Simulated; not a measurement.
Gas-phase electronic energies from the program, PBE0-D4/def2-TZVP geometries. CCSD(T)/CBS is the MP2 limit (def2-TZVPP, def2-QZVPP) plus CCSD(T) − MP2 in def2-TZVPP, frozen cores. Functionals use def2-TZVPP. B3LYP here is the variant with VWN-RPA as its local correlation; programs differ in this. Elements past krypton have def2 core potentials. For I outer-core shells are correlated without core-valence functions, which leaves a few kJ/mol of doubt a bond. One conformer a species, not always the lowest.

Consider the formal exchange of groups at the Si–H bond: `[AlH2][NH][SiH2][SiH3]` + `C/C=C(\C)I` → `C[SiH]([SiH3])[NH][AlH2]` + `C=C(C)I`.

| level | ΔE (kJ/mol) | difference from CCSD(T)/CBS |
| --- | --- | --- |
| PBE-D4 | -37.9 | 1.5 |
| r2SCAN-D4 | -41.1 | -1.7 |
| PBE0-D4 | -37.9 | 1.5 |
| B3LYP-D4 | -39.0 | 0.4 |
| ωB97X-V | -37.7 | 1.7 |
| ωB97M-V | -41.1 | -1.7 |
| B2PLYP | -38.0 | 1.4 |
| PBE | -36.7 | 2.7 |
| r2SCAN | -40.8 | -1.4 |
| PBE0 | -36.8 | 2.6 |
| B3LYP | -37.1 | 2.3 |
| HF/def2-TZVPP | -35.7 | 3.7 |
| MP2/def2-TZVPP | -39.0 | 0.4 |
| SCS-MP2/def2-TZVPP | -37.1 | 2.3 |
| CCSD/def2-TZVPP | -38.2 | 1.2 |
| CCSD(T)/def2-TZVPP | -38.3 | 1.1 |
| HF/def2-QZVPP | -35.6 | 3.8 |
| MP2/def2-QZVPP | -39.6 | -0.2 |
| SCS-MP2/def2-QZVPP | -37.7 | 1.7 |
| HF/CBS(def2) | -35.6 | 3.8 |
| MP2/CBS(def2) | -40.1 | -0.7 |
| CCSD/CBS(def2) | -39.3 | 0.1 |
| CCSD(T)/CBS | -39.4 | 0 |

Largest T1 diagnostic among the species: 0.013.

CCSD(T)/CBS has its own doubt, a few kJ/mol and more with outer-core shells, so smaller differences from it don't rank the levels.

Wall-clock times of runs on species here (9 to 15 atoms): PBE-D4/def2-TZVPP single point (4 runs), 2.1 to 3.5 s each on 2 to 4 threads, plus one NVIDIA H100 GPU for one of the runs; PBE0-D4/def2-TZVP vibrational analysis, 3.1 min on 4 threads. They ran on various AMD EPYC and Arm Neoverse processors. The hosts and some GPUs were shared with other jobs. The program was a development build.
